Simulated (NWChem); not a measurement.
```tsv
	SMILES	formula	geometry optimised at
A	CN(C)[SiH]	C2H7NSi, singlet	PBE0/def2-SVP
B	FB(F)O[SiH3]	BSiH3OF2	PBE0/def2-SVP
C	[SiH2](F)S[SiH2]F	Si2H4SF2	PBE0/def2-SVP
D	C=C=C[SiH2]Cl	C3H5ClSi	B3LYP/6-31G* (spherical d)
```

Q: Rank by dipole moment, lowest first, as NWChem gives it at PBE0/STO-3G. Flexible species stand in one conformer each, which need not be the lowest.

A: C (0.66 D), A (1.22 D), B (1.62 D), D (2.83 D)
